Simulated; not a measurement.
## Match the barriers

Saddle point of CH6Cl2OSi, closed shell (SiH₂Cl₂ ([Cl][SiH2][Cl]) + CH₄O ([CH3][OH]) → CH₄Cl₂OSi ([CH3][O][SiH]([Cl])[Cl]) + H₂; bonds formed: Si1–O7, H2–H6; bonds broken: Si1–H2, H6–O7), PBE0-D4/def2-TZVP structure:

Si1  (0.105, -1.010, -0.726)
H2  (1.325, -1.379, 0.385)
Cl3  (1.296, -1.835, -2.200)
Cl4  (-1.173, -2.294, 0.270)
H5  (-0.868, -0.302, -1.594)
H6  (1.108, -0.359, 0.707)
O7  (0.499, 0.482, 0.198)
C8  (-0.404, 1.486, 0.661)
H9  (-1.125, 1.682, -0.133)
H10  (-0.927, 1.140, 1.553)
H11  (0.164, 2.389, 0.878)
(Å)

Basis: def2-TZVPP, with def2-QZVPP for the basis limit; cores frozen in the correlated methods. Extrapolation: Hartree–Fock as exp(−7.88 √X), correlation as X^−2.97. Four methods, as single points on the PBE0-D4 structures, gave these electronic barriers from the start structure: 120.2, 128.6, 142.8, 212.4 kJ/mol.

Q: The methods were, in alphabetical order, HF, MP2, PBE-D4, r2SCAN-D4. Which gave which? (Judge from chemistry; the calculation decides.)

A: The calculation gives: PBE-D4 120.2; r2SCAN-D4 128.6; MP2 142.8; HF 212.4 kJ/mol. For comparison, CCSD(T) at an estimated basis limit (MP2 extrapolated from triple and quadruple zeta, plus CCSD(T) − MP2 in triple zeta) gives 149.9 kJ/mol.

No T1 diagnostic of these runs exceeds 0.011.

Labels in which every atom is bracketed show which atoms are joined, not bond orders.

For scale, one of the runs: CCSD(T)/def2-TZVPP, 272 basis functions, launched by `dft run in.yaml --threads 8 --pin off --events-out ev --progress --plain --max-ram 19148MiB`. The run took 34 s on 8 CPU threads of an Intel Xeon 6975P-C (shared host), with 7.5 GiB of host memory at its peak.
